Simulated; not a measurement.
`CB(C)C` + NH₃ → `C[B-](C)(C)[NH3+]`  (adduct formation)

Isolated molecules relaxed with PBE0-D4/def2-TZVP; ΔE leaves out vibrations. CCSD(T)/CBS adds triple-zeta CCSD(T) − MP2 to the extrapolated MP2 energy (def2 sets, frozen cores). This one scheme is used for every species. DFT in def2-TZVPP. HSE06 is defined as in plane-wave codes. One conformer a species, not always the lowest.

`CB(C)C`:

```xyz
13

C    -1.010    0.321    1.159
B     0.020   -0.008    0.022
C    -0.155   -1.315   -0.826
C     1.191    0.982   -0.305
H    -0.646    1.009    1.925
H    -1.423   -0.571    1.639
H    -1.866    0.814    0.673
H     0.225   -1.238   -1.848
H    -1.172   -1.715   -0.842
H     0.467   -2.078   -0.332
H     1.566    1.535    0.560
H     0.774    1.739   -0.988
H     2.029    0.526   -0.838
```

NH₃:

Z-matrix (Å, degrees):
```
N
H 1 1.013
H 1 1.013 2 107.1
H 1 1.013 2 107.1 3 -114.5
```

`C[B-](C)(C)[NH3+]`:

Cartesian coordinates in Å:
```
C 0.769 1.308 -0.635
B 0.059 0.041 0.074
C -0.979 0.444 1.245
C 1.084 -1.138 0.485
N -0.897 -0.630 -1.123
H 0.058 2.066 -0.992
H 1.423 1.819 0.079
H 1.406 1.033 -1.487
H -1.524 -0.414 1.662
H -1.729 1.183 0.931
H -0.441 0.897 2.084
H 0.586 -2.031 0.886
H 1.760 -0.789 1.272
H 1.727 -1.468 -0.342
H -1.583 0.042 -1.452
H -0.329 -0.918 -1.914
H -1.391 -1.445 -0.772
```

CCSD(T)/CBS gives -72.7 kJ/mol.

**Question.** Another level gave -61.0 kJ/mol. Which?
A. r2SCANh-D4/def2-TZVPP
B. HSE06-D4/def2-TZVPP
C. CAM-B3LYP-D4/def2-TZVPP
D. BLYP-D4/def2-TZVPP

**Answer.** D. BLYP-D4 -61.0, CAM-B3LYP-D4 -67.1, HSE06-D4 -77.8, r2SCANh-D4 -73.6 kJ/mol.

Largest T1 diagnostic among the species: 0.009.

From BLYP to BHLYP (50 % exact exchange), in def2-TZVPP and without D4, ΔE moves by −13.9 kJ/mol. At CCSD(T), def2-SVP lies −24.6 kJ/mol from the extrapolated value and def2-TZVPP −4.1 kJ/mol.

CCSD(T)/CBS has its own doubt, a few kJ/mol and more with outer-core shells, so smaller differences from it don't rank the levels.

Wall-clock times of runs on species here (4 to 17 atoms): BLYP-D4/def2-TZVPP single point (3 runs), 0.46 to 1.6 s each; CCSD(T)/def2-SVP single point (3 runs), 0.51 to 4.2 s each; CAM-B3LYP-D4/def2-TZVPP single point (3 runs), 0.56 to 2.6 s each; r2SCANh-D4/def2-TZVPP single point (3 runs), 1.2 to 3.1 s each; PBE0-D4/def2-TZVP relaxation (3 runs), 2.4 to 13 s each; PBE0-D4/def2-TZVP vibrational analysis (2 runs), 7.5 to 69 s each. They ran on 2 to 4 threads of AMD EPYC 7R13 or Intel Xeon 6975P-C. The hosts were shared, and the program was a development build.
